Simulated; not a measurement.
Basis sets compared for Cu(C2H4)(CN) (C₃H₄CuN). Total charge 0; singlet. Geometry r2SCAN-D4/def2-SVP. The program on 4 threads of Arm Neoverse V2 on a shared host; times are rough, and most runs start from earlier orbitals.

```xyz
9

Cu   -0.676    0.106    0.379
C     0.815   -0.820   -0.673
C     1.158    0.489   -0.440
H     1.161   -1.626   -0.014
H     0.342   -1.127   -1.614
H     0.969    1.269   -1.187
H     1.788    0.770    0.413
C    -2.275    0.382    1.283
N    -3.281    0.559    1.853
```

Binding counts from free atoms (Cu doublet, C triplet, H doublet, N quartet) in the same basis, without a counterpoise term.

| level | functions | energy (Eh) | HOMO (eV) | LUMO (eV) | binding per atom (eV) | wall time |
| --- | --- | --- | --- | --- | --- | --- |
| PBE-D4/def2-SVP | 107 | -1811.1616 | -6.33 | -3.25 | 4.45 | 0.9 s |
| PBE-D4/def2-TZVP (with forces) | 193 | -1811.6082 | -6.59 | -3.45 | 4.37 | 1.8 s |
| r2SCAN-D4/def2-TZVP | 193 | -1811.9506 | -6.75 | -3.31 | 4.24 | 2.7 s |
| PBE0-D4/def2-SVP | 107 | -1811.1694 | -7.85 | -2.35 | 4.29 | 1.1 s |
| PBE0-D4/def2-TZVP | 193 | -1811.6040 | -8.05 | -2.53 | 4.22 | 2 s |

(1) Estimate the rows for PBE-D4/def2-TZVPD, r2SCAN-D4/def2-TZVPD, PBE0-D4/def2-TZVPD.

Results:

(1) 
| level | functions | energy (Eh) | HOMO (eV) | LUMO (eV) | binding per atom (eV) | wall time |
| --- | --- | --- | --- | --- | --- | --- |
| PBE-D4/def2-TZVPD | 232 | -1811.6097 | -6.62 | -3.49 | 4.37 | 2 s |
| r2SCAN-D4/def2-TZVPD | 232 | -1811.9516 | -6.77 | -3.34 | 4.24 | 3.9 s |
| PBE0-D4/def2-TZVPD | 232 | -1811.6052 | -8.07 | -2.58 | 4.22 | 2.7 s |
